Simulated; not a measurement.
Mn3+, configuration [Ne] 3p6 3d6 (not the ground configuration).

All-electron calculation, Dirac Kohn-Sham, AM05, spin-unpolarised, spherical densities, point nucleus; open shells fill j = l - 1/2 first. Program: a radial shooting solver on a logarithmic mesh with Libxc functionals.

Energy parts (eV):
| part | energy |
|---|---|
| total | -31247.924 |
| kinetic | 31633.309 |
| electron-nucleus | -73891.357 |
| Hartree | 12332.263 |
| exchange-correlation | -1322.140 |

Orbitals (lengths in bohr, moments of r in powers of bohr; r(max) is where P^2 peaks):
orbital,occ.,eigenvalue (eV),r(max)
1s1/2,2,-6461.700,0.03992
2s1/2,2,-783.7643,0.2327
2p1/2,2,-678.3396,0.1865
2p3/2,4,-667.8949,0.1889
3p1/2,2,-93.5865,0.7411
3p3/2,4,-92.2552,0.7479
3d3/2,4,-43.4963,0.7299
3d5/2,2,-43.3483,0.7321

The highest occupied level is 3d5/2 at -43.348 eV. The density falls to 0.001 e/bohr^3 at r = 2.82 bohr.

The calculation behind this took 0.08 s of wall time on one thread (processor not recorded).
